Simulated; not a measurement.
Harmonic frequencies (cm⁻¹) at PBE0-D4/def2-TZVP from the program: 50, 60, 127, 209, 355, 462, 625, 758, 843, 848, 859, 1031, 1173, 1302, 1329, 1438, 1454, 2624, 3029, 3099, 3137.

Each molecule was computed in one conformer, which needn't be the lowest.

**Question.** Which molecule is it?
A. `B1CN1`
B. `CB(F)BCl`
C. `[BH]1C[O][SbH]1`
D. `B[Si]1(O)CN1`

**Answer.** B.

Wall times of runs on species here: PBE0-D4/def2-TZVP vibrational analysis (4 runs), 29 s to 3.1 min each. They ran on 2 to 4 threads of various Arm Neoverse and Intel Xeon processors. Shared hosts; development build.
